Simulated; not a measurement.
`B[SiH](C)[SiH3]` and `B[Si](C)(F)[SiH3]` differ in one atom or group.

PBE0-D4/def2-TZVP geometries, multiplicity 1.

| property | `B[SiH](C)[SiH3]` |
| --- | --- |
| LUMO energy (B3LYP/def2-TZVPP) / eV | -2.54 |
| HOMO energy (ωB97M-V/def2-TZVPP) / eV | -9.63 |
| LUMO energy (ωB97M-V/def2-TZVPP) / eV | -0.47 |
| size of the dipole moment (PBE/def2-TZVPP) / D | 1.01 |
| LUMO energy (PBE0/def2-TZVPP) / eV | -2.35 |
| size of the dipole moment (ωB97M-V/def2-TZVPP) / D | 1.02 |

Give the same properties after the change, and the shifts. (Best estimate.)

Computed: 
| property | `B[Si](C)(F)[SiH3]` | shift |
| --- | --- | --- |
| LUMO energy (B3LYP/def2-TZVPP) / eV | -2.79 | -0.25 |
| HOMO energy (ωB97M-V/def2-TZVPP) / eV | -9.61 | 0.02 |
| LUMO energy (ωB97M-V/def2-TZVPP) / eV | -0.70 | -0.23 |
| size of the dipole moment (PBE/def2-TZVPP) / D | 1.57 | 0.56 |
| LUMO energy (PBE0/def2-TZVPP) / eV | -2.60 | -0.25 |
| size of the dipole moment (ωB97M-V/def2-TZVPP) / D | 1.60 | 0.58 |

Dipoles are sizes alone; their direction can turn.

B3LYP here is the variant with VWN-RPA as its local correlation; programs differ in this.

Wall times of runs on species here (13 atoms): PBE0-D4/def2-TZVPP single point (2 runs), 3.3 to 3.5 s each; PBE0-D4/def2-TZVP vibrational analysis, 2.6 min. They ran on 4 threads of Arm Neoverse V1 or Arm Neoverse V2. The hosts were shared, so the times are rough. The program was a development build.
